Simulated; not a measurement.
**A saddle search, step by step**

CH$_{8}$N$_{2}$Si, closed shell, PBE0-D4/cc-pVDZ. Settings; a guess of the unstable mode was typed too, and convergence needs a confirmed negative curvature besides the force tolerance:

```yaml
hamiltonian: {xc: pbe0, dispersion: d4}
saddle:
  f_tol: 0.02
  max_steps: 40
```

Start:

```json
{"atom": "Si1", "x (Å)": "-0.3151", "y (Å)": "0.5113", "z (Å)": "0.2191"}
{"atom": "N2", "x (Å)": "1.2874", "y (Å)": "0.5190", "z (Å)": "-0.5583"}
{"atom": "N3", "x (Å)": "-0.8872", "y (Å)": "0.8716", "z (Å)": "-1.2964"}
{"atom": "H4", "x (Å)": "0.6311", "y (Å)": "0.7276", "z (Å)": "-1.4289"}
{"atom": "H5", "x (Å)": "-0.2988", "y (Å)": "1.4657", "z (Å)": "1.2719"}
{"atom": "C6", "x (Å)": "-0.5703", "y (Å)": "-1.1937", "z (Å)": "0.9987"}
{"atom": "H7", "x (Å)": "1.8213", "y (Å)": "-0.4245", "z (Å)": "-0.6787"}
{"atom": "H8", "x (Å)": "1.9887", "y (Å)": "1.2864", "z (Å)": "-0.2751"}
{"atom": "H9", "x (Å)": "-1.9221", "y (Å)": "0.9328", "z (Å)": "-1.7112"}
{"atom": "H10", "x (Å)": "0.0350", "y (Å)": "-1.3307", "z (Å)": "1.8837"}
{"atom": "H11", "x (Å)": "-0.3411", "y (Å)": "-2.0819", "z (Å)": "0.2833"}
{"atom": "H12", "x (Å)": "-1.5111", "y (Å)": "-1.2170", "z (Å)": "1.4274"}
```

```csv
step,energy less the last (meV),largest force component (eV/Å)
1,870.7,5.054
2,185.7,2.462
3,30.1,0.612
4,14.1,0.409
5,3.0,0.131
6,3.4,0.147
7,1.3,0.067
8,1.0,0.045
9,0.8,0.043
10,0.4,0.025
11,0.1,0.057
12,0.0,0.015
```

Step 11, positions (Å) and forces (eV/Å):

```csv
atom,x,y,z,Fx,Fy,Fz
Si1,-0.379,0.463,0.218,-0.009,-0.007,-0.006
N2,1.349,0.521,-0.594,0.010,-0.018,0.012
N3,-0.879,0.820,-1.338,-0.057,0.011,-0.050
H4,0.607,0.757,-1.468,0.005,-0.004,0.014
H5,-0.303,1.492,1.326,0.004,0.004,0.006
C6,-0.583,-1.216,1.046,-0.006,0.006,0.015
H7,1.883,-0.343,-0.689,-0.001,-0.005,-0.002
H8,1.978,1.282,-0.341,0.009,0.019,0.003
H9,-1.819,0.976,-1.686,0.030,-0.002,0.025
H10,0.102,-1.343,1.901,0.010,-0.002,-0.006
H11,-0.427,-2.033,0.324,-0.002,-0.002,0.005
H12,-1.611,-1.309,1.435,0.008,0.001,-0.014
```

Last step (12):

Si1  (-0.380, 0.462, 0.216)
N2  (1.350, 0.519, -0.593)
N3  (-0.880, 0.816, -1.341)
H4  (0.605, 0.756, -1.467)
H5  (-0.306, 1.492, 1.324)
C6  (-0.582, -1.216, 1.047)
H7  (1.884, -0.344, -0.688)
H8  (1.976, 1.283, -0.339)
H9  (-1.818, 0.985, -1.685)
H10  (0.105, -1.343, 1.900)
H11  (-0.427, -2.035, 0.327)
H12  (-1.610, -1.308, 1.435)
(Å)

Hardware: 4 CPU threads of an Intel Xeon 6975P-C, shared host. Wall time about 59 s.
